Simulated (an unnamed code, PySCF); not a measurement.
lanthanum atom (La), doublet (core potentials on La). Base run: CASSCF(3,3)/def2-SVP (PySCF).

PySCF was given this input:
```python
from pyscf import gto, scf, mcscf
import numpy

mol = gto.Mole()
mol.atom = '''
    La    0.00000000    0.00000000    0.00000000
'''
mol.basis = 'def2-svp'
mol.ecp = {'La': 'def2-svp'}
mol.spin = 1
mol.verbose = 4
mol.build()

mf = scf.ROHF(mol)
mf.kernel()
mc = mcscf.CASSCF(mf, 3, 3)
mc.fix_spin_(ss=0.75)
mc.kernel()
occ = numpy.linalg.eigvalsh(mc.fcisolver.make_rdm1(mc.ci, mc.ncas, mc.nelecas))[::-1]
ss = mc.fcisolver.spin_square(mc.ci, mc.ncas, mc.nelecas)[0]
print('natural occupations', occ.round(4), ' <S^2>', round(ss, 4))
```

Programs used: unnamed code, PySCF; a row that names a program was run with it.

Variants of this job, named by their change:

```tsv
change	ΔE vs base (mEh)	natural occupations	<S^2> of the state	outcome
base	0.000	1.92 1.00 0.08	0.75	converged
conv_tol = 1e-5	0.000	1.92 1.00 0.08	0.75	converged
active space = 9 electrons, 7 orbitals	(withheld)	(withheld)	0.75	converged
code = unnamed	-0.556	-	-	converged
solver = newton	0.000	1.92 1.00 0.08	0.75	converged
orbitals = fixed (CASCI)	3.486	1.95 1.00 0.05	0.75	converged
active space = 7 electrons, 7 orbitals	(withheld)	(withheld)	0.75	converged
orbitals = fixed (CASCI); correction = SC-NEVPT2	-126.4	1.95 1.00 0.05	0.75	converged
correction = SC-NEVPT2	-125.7	1.92 1.00 0.08	0.75	converged
active space = 9 electrons, 8 orbitals	-	-	-	not converged
state_average = 2 states	2.937	-	-	converged
```

Fill in the missing entries.


- active space = 9 electrons, 7 orbitals, ΔE vs base (mEh): -8.467
- active space = 9 electrons, 7 orbitals, natural occupations: 2.00 2.00 2.00 1.93 0.99 0.06 0.02
- active space = 7 electrons, 7 orbitals, ΔE vs base (mEh): -13.921
- active space = 7 electrons, 7 orbitals, natural occupations: 2.00 2.00 1.90 0.99 0.05 0.04 0.02

Active orbitals are taken around the Fermi level unless the row says otherwise; CASSCF can end in different local minima, and two programs can end on different orbitals. State-averaged rows give the lowest state.

Open shells are given as the SCF converged; they aren't shown to be the lowest states, and a large step between rows can be another state.
